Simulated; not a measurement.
Results of a calculation; reference values are marked as such.
All-electron atom: the seaborgium ion Sg3+ in [Rn] 5f14 6d3.

Code: a radial shooting solver on a logarithmic mesh with Libxc functionals. Model: Dirac Kohn-Sham, LDA (Slater exchange, Perdew-Wang correlation), spin-unpolarised, spherical densities, point nucleus; open shells are shared between the two j in proportion to 2j + 1; speed of light set to 205.554 atomic units (1.5 times the physical value, a model run).

Energy parts (eV):
total: -1024095.27
kinetic: 1131654.36
electron-nucleus: -2525808.52
Hartree: 385328.70
exchange-correlation: -15269.80

Orbitals (lengths in bohr, moments of r in powers of bohr):
1s1/2: occ. 2; eigenvalue (eV) -145484.3; <r^4> 1.403e-07; <r> 0.01291; small-component weight 7.07e-02
2s1/2: occ. 2; eigenvalue (eV) -27027.74; <r^4> 0.00001984; <r> 0.05337; small-component weight 1.65e-02
2p1/2: occ. 2; eigenvalue (eV) -26241.19; <r^4> 0.00001169; <r> 0.04400; small-component weight 1.66e-02
2p3/2: occ. 4; eigenvalue (eV) -23610.38; <r^4> 0.00001632; <r> 0.04888; small-component weight 1.52e-02
3s1/2: occ. 2; eigenvalue (eV) -7158.058; <r^4> 0.0006447; <r> 0.1346; small-component weight 5.85e-03
3p1/2: occ. 2; eigenvalue (eV) -6775.387; <r^4> 0.0005441; <r> 0.1266; small-component weight 5.84e-03
3p3/2: occ. 4; eigenvalue (eV) -6155.466; <r^4> 0.0006918; <r> 0.1350; small-component weight 5.42e-03
3d3/2: occ. 4; eigenvalue (eV) -5494.941; <r^4> 0.0004252; <r> 0.1159; small-component weight 5.39e-03
3d5/2: occ. 6; eigenvalue (eV) -5344.705; <r^4> 0.0004592; <r> 0.1186; small-component weight 5.27e-03
4s1/2: occ. 2; eigenvalue (eV) -1975.801; <r^4> 0.01164; <r> 0.2837; small-component weight 2.23e-03
4p1/2: occ. 2; eigenvalue (eV) -1792.515; <r^4> 0.01155; <r> 0.2807; small-component weight 2.18e-03
4p3/2: occ. 4; eigenvalue (eV) -1620.656; <r^4> 0.01425; <r> 0.2963; small-component weight 2.02e-03
4d3/2: occ. 4; eigenvalue (eV) -1301.679; <r^4> 0.01377; <r> 0.2883; small-component weight 1.93e-03
4d5/2: occ. 6; eigenvalue (eV) -1262.822; <r^4> 0.01467; <r> 0.2932; small-component weight 1.89e-03
4f5/2: occ. 6; eigenvalue (eV) -826.4326; <r^4> 0.01251; <r> 0.2729; small-component weight 1.74e-03
4f7/2: occ. 8; eigenvalue (eV) -814.4721; <r^4> 0.01290; <r> 0.2752; small-component weight 1.72e-03
5s1/2: occ. 2; eigenvalue (eV) -482.3669; <r^4> 0.1763; <r> 0.5644; small-component weight 8.02e-04
5p1/2: occ. 2; eigenvalue (eV) -404.4634; <r^4> 0.2010; <r> 0.5797; small-component weight 7.55e-04
5p3/2: occ. 4; eigenvalue (eV) -357.7628; <r^4> 0.2507; <r> 0.6125; small-component weight 6.89e-04
5d3/2: occ. 4; eigenvalue (eV) -228.9252; <r^4> 0.3552; <r> 0.6572; small-component weight 5.89e-04
5d5/2: occ. 6; eigenvalue (eV) -219.8249; <r^4> 0.3815; <r> 0.6689; small-component weight 5.71e-04
6s1/2: occ. 2; eigenvalue (eV) -94.0866; <r^4> 4.006; <r> 1.227; small-component weight 1.95e-04
6p1/2: occ. 2; eigenvalue (eV) -70.1198; <r^4> 6.032; <r> 1.346; small-component weight 1.60e-04
5f5/2: occ. 6; eigenvalue (eV) -66.0312; <r^4> 1.166; <r> 0.8279; small-component weight 3.76e-04
5f7/2: occ. 8; eigenvalue (eV) -64.2355; <r^4> 1.227; <r> 0.8374; small-component weight 3.68e-04
6p3/2: occ. 4; eigenvalue (eV) -62.2428; <r^4> 7.968; <r> 1.442; small-component weight 1.39e-04
6d3/2: occ. 1.2; eigenvalue (eV) -30.6856; <r^4> 27.89; <r> 1.921; small-component weight 7.51e-05
6d5/2: occ. 1.8; eigenvalue (eV) -29.8212; <r^4> 30.46; <r> 1.965; small-component weight 7.16e-05

The highest occupied level is 6d5/2 at -29.821 eV. The density falls to 0.001 e/bohr^3 at r = 3.61 bohr.

Run time: the calculation behind this took 0.11 s on one thread (processor not recorded).
